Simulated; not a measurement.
Saddle point of CH7BOS, closed shell (BH₃S ([BH2][SH]) + CH₄O ([CH3][OH]) → CH₅BO ([BH2][O][CH3]) + H₂S; bonds formed: S2–H5; dative contacts that become bonds: B1–O6; bonds broken: B1–S2, H5–O6), PBE0-D4/def2-TZVP structure:

```csv
atom,x (Å),y (Å),z (Å)
B1,0.2092,-0.7296,-0.7378
S2,2.1060,-0.7001,0.0612
H3,0.2909,-0.7424,-1.9334
H4,-0.3425,-1.6488,-0.1916
H5,1.1191,0.4126,0.3703
O6,-0.1401,0.6153,-0.1521
C7,-1.2601,0.6769,0.7076
H8,2.6934,0.0160,-0.9123
H9,-1.1653,-0.0288,1.5407
H10,-1.3407,1.6932,1.0961
H11,-2.1699,0.4355,0.1513
```

Energies are electronic, without zero-point energy. Barriers and step energies count from the start structure reached by relaxing down the imaginary mode; all methods use the PBE0-D4 structures, on which another method's saddle can fall below an end. Basis: def2-TZVPP, with def2-QZVPP for the basis limit; cores frozen in the correlated methods. B3LYP uses VWN-RPA correlation. Extrapolation: Hartree–Fock as exp(−7.88 √X), correlation as X^−2.97.

| method | barrier (kJ/mol) | step energy (kJ/mol) |
| --- | --- | --- |
| SPW92 | 40.2 | 14.6 |
| PBE-D4 | 50.2 | -8.1 |
| BLYP-D4 | 56.1 | -29.2 |
| r2SCAN-D4 | 59.5 | -10.8 |
| B97M-V | 73.0 | -17.9 |
| PBE0-D4 | 64.7 | -6.2 |
| B3LYP-D4 | ? | -25.9 |
| r2SCAN0-D4 | 70.2 | -8.8 |
| BHLYP-D4 | 84.9 | -25.9 |
| CAM-B3LYP-D4 | 72.9 | -22.6 |
| wB97X-V | 75.6 | -15.2 |
| wB97M-V | ? | -15.9 |
| B2PLYP | ? | -23.0 |
| PBE-QIDH | 73.4 | -5.6 |
| RPA on PBE | 70.1 | -23.4 |
| HF | 115.4 | -48.5 |
| MP2 | 70.2 | -10.0 |
| CCSD | 83.7 | -20.9 |
| CCSD(T) | 75.7 | -16.7 |

Problem. Fill in the withheld barriers. (To be estimated.)

Solution. By the calculation: B3LYP-D4 67.5; B2PLYP 71.2; wB97M-V 74.7 kJ/mol. Each is the energy of the saddle less that of the start structure, by the same method.

For comparison, the barrier by CCSD(T) at an estimated basis limit (MP2 extrapolated from triple and quadruple zeta, plus CCSD(T) − MP2 in triple zeta) is 76.4 kJ/mol.

No T1 diagnostic of these runs exceeds 0.013.

Labels in which every atom is bracketed show which atoms are joined, not bond orders.

For scale, one of the runs: CCSD(T)/def2-TZVPP, 233 basis functions, launched by `dft run in.yaml --threads 4 --pin off --events-out ev --progress --plain --max-ram 9574MiB`. The run took 2.2 min on 4 CPU threads of an Arm Neoverse N1 (shared host), with 4.2 GiB of host memory at its peak.
